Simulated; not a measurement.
# Molecular dynamics of Ti

Input:

```yaml
accuracy: low
crystal:
  lattice:
    - [5.9, 0.0, 0.0]
    - [2.95, 5.10955, 0.0]
    - [0.0, 0.0, 15.6846]
  atoms:
    - { symbol: Ti, position: [0.0, 0.0, 0.06375682] }
    - { symbol: Ti, position: [0.50000001, 0.0, 0.06375682] }
    - { symbol: Ti, position: [1.0e-08, 0.49999999, 0.06375682] }
    - { symbol: Ti, position: [0.50000001, 0.49999999, 0.06375682] }
    - { symbol: Ti, position: [-0.16666666, 0.33333333, 0.20256661] }
    - { symbol: Ti, position: [0.33333334, 0.33333333, 0.20256661] }
    - { symbol: Ti, position: [-0.16666666, 0.83333332, 0.20256661] }
    - { symbol: Ti, position: [0.33333335, 0.83333332, 0.20256661] }
    - { symbol: Ti, position: [0.0, 0.0, 0.34136317] }
    - { symbol: Ti, position: [0.50000001, 0.0, 0.34136317] }
    - { symbol: Ti, position: [1.0e-08, 0.49999999, 0.34136317] }
    - { symbol: Ti, position: [0.50000001, 0.49999999, 0.34136317] }
basis:
  ecutwfc: 420.0
kpoints:
  mp_grid: { grid: [2, 2, 1] }
hamiltonian:
  xc: pbe
  dispersion: d3bj
scf:
  occupations: { method: fermi_dirac, width: 0.05 }
  lower_state_search: "off"
md:
  timestep: 3
  n_steps: 120
  ensemble: nvt_langevin
  temperature: 700.0
  initial_velocities: maxwell_boltzmann
  seed: 477922
  friction: 0.005
  constraints: [{ sites: [0, 1, 2, 3] }]
```

Command:

```bash
$ dft run input.yaml --threads 1 --pin off --max-ram 3072MiB --backend cpu --events-out ev --progress --plain --runs-dir out
```

It starts from a relaxed structure.

Output, in part (step lines):

```
md step     0: t =     0.00 fs  T =   700.0 K  F+E_penalty+E_count = -29993.42149814 eV  E_kin = 0.723856 eV  (11 SCF iters)
[... lines left out ...]
```

The steps, from the saved trajectory:

| time (fs) | T (K) | potential energy less start (eV) |
| --- | --- | --- |
| 0.0 | 700 | 0.000 |
| 12.0 | 763 | 0.087 |
| 24.0 | 499 | 0.275 |
| 36.0 | 341 | 0.387 |
| 48.0 | 541 | 0.467 |
| 60.0 | 478 | 0.656 |
| 72.0 | 360 | 0.819 |
| 84.0 | 298 | 0.858 |
| 96.0 | 472 | 0.749 |
| 108.0 | 747 | 0.551 |
| 120.0 | 875 | 0.438 |
| 132.0 | 900 | 0.403 |
| 144.0 | 795 | 0.402 |
| 156.0 | 1094 | 0.406 |
| 168.0 | 1105 | 0.432 |
| 180.0 | 850 | 0.540 |
| 192.0 | 651 | 0.688 |
| 204.0 | 588 | 0.827 |
| 216.0 | 480 | 1.015 |
| 228.0 | 386 | 1.131 |
| 240.0 | 423 | 1.134 |
| 252.0 | 455 | 1.036 |
| 264.0 | 534 | 0.940 |
| 276.0 | 590 | 0.923 |
| 288.0 | 695 | 0.941 |
| 300.0 | 637 | 0.888 |
| 312.0 | 821 | 0.770 |
| 324.0 | 863 | 0.756 |
| 336.0 | 913 | 0.783 |
| 348.0 | 947 | 0.670 |
| 360.0 | 1000 | 0.588 |

The run went to its last step. A run of 0.36 ps of so small a system gives no equilibrium averages. Limits of this set-up: coarse k mesh, thin slab, slab without dipole correction, low accuracy level.

Mean squared displacements from the first frame to the last: Ti 0.04 Å².

Last frame:

```xyz
12
Lattice="5.9000 0.0000 0.0000 2.9500 5.1095 0.0000 0.0000 0.0000 15.6846" Properties=species:S:1:pos:R:3
Ti 0.000 0.000 1.000
Ti 2.950 0.000 1.000
Ti 1.475 2.555 1.000
Ti 4.425 2.555 1.000
Ti -0.069 1.651 3.078
Ti 2.973 1.669 3.123
Ti 1.328 4.173 3.003
Ti 4.246 4.311 3.307
Ti -0.302 0.141 5.372
Ti 3.212 0.104 5.460
Ti 1.627 2.675 5.421
Ti 4.464 2.804 5.447
```

The run took 20 min on 1 thread of Arm Neoverse V1, on a shared host, peak memory 0.78 GiB.
